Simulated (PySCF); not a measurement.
# Relativistic effects on the NMR shieldings of SMILES [O+]#[N]->[W-]1234([Cl])(<-[N]#[O+])<-[cH]5[cH]->1[cH]->2[cH-]->3[cH]->45, C5H5ClN2O2W

Geometry:
```
atom   x (Å)   y (Å)   z (Å)
  W1  -0.063  -0.083  -0.932
  C2  -1.291   0.017   1.127
  C3  -0.244   0.990   1.131
  C4   0.997   0.299   1.110
  C5   0.723  -1.103   1.094
  C6  -0.685  -1.263   1.101
  H7  -2.361   0.221   1.138
  H8  -0.376   2.071   1.162
  H9   1.985   0.758   1.124
 H10   1.460  -1.905   1.076
 H11  -1.215  -2.212   1.037
 N12   1.503   0.094  -1.848
 O13   2.583   0.286  -2.245
 N14  -0.764   1.350  -1.813
 O15  -1.182   2.371  -2.192
Cl16  -1.107  -1.924  -2.002
```

Level of theory for the GIAO shieldings: PBE0/pcSseg-1 (x2c-TZVPall-2c with s functions decontracted on W, pcSseg-1 with s functions decontracted on Cl), no solvent, Gaussian nuclear model, PBE0-D3(BJ)/def2-SVP geometry (PySCF integrals, density fitting).

Equivalent atoms are averaged.

Isotropic shieldings, scalar-relativistic X2C:
| atoms | σ (ppm) |
| --- | --- |
| W1 | 3519 |
| Cl16 | 1027.5 |
| O13/O15 | -535.2 |
| N12/N14 | -374.8 |
| C2/C3/C4/C5/C6 | 78.1 |
| H7/H8/H9/H10/H11 | 25.46 |

**Question.** What does spin–orbit coupling add to each value?

**Answer.** 
```json
{"atoms": "W1", "place against the nearest atom past Zn": "itself", "spin change": "+3440", "σ, full (ppm)": "6959"}
{"atoms": "Cl16", "place against the nearest atom past Zn": "bonded", "spin change": "+61.3", "σ, full (ppm)": "1088.8"}
{"atoms": "O13/O15", "place against the nearest atom past Zn": "2 bonds away", "spin change": "+1.4", "σ, full (ppm)": "-533.8"}
{"atoms": "N12/N14", "place against the nearest atom past Zn": "bonded", "spin change": "+3.5", "σ, full (ppm)": "-371.3"}
{"atoms": "C2/C3/C4/C5/C6", "place against the nearest atom past Zn": "bonded", "spin change": "+0.7", "σ, full (ppm)": "78.8"}
{"atoms": "H7/H8/H9/H10/H11", "place against the nearest atom past Zn": "2 bonds away", "spin change": "-0.17", "σ, full (ppm)": "25.29"}
```

Spin change: spin–orbit X2C less spin-free X2C; at a heavy nucleus it also holds the spin-dependent field terms, which shield all compounds of the element alike (a few ppm at F already). Among H and C the largest spin change is at C2/C3/C4/C5/C6 (bonded): shielded by 0.7 ppm, so its chemical shift falls against a spin-free estimate.

**Question.** How much does spin–orbit coupling lower the total energy, and what happens to the HOMO–LUMO gap?

**Answer.** With screened-nuclear spin–orbit coupling the energy falls by 323.3 eV, nearly all of it in the cores of the heavy atoms; the gap goes from 3.35 to 3.34 eV.

Of two timed runs behind this (inputs of 16 atoms), the shorter took 4.9 min of wall time and the longer 22 min, on one thread of Arm Neoverse V2. The hosts were shared with other jobs.
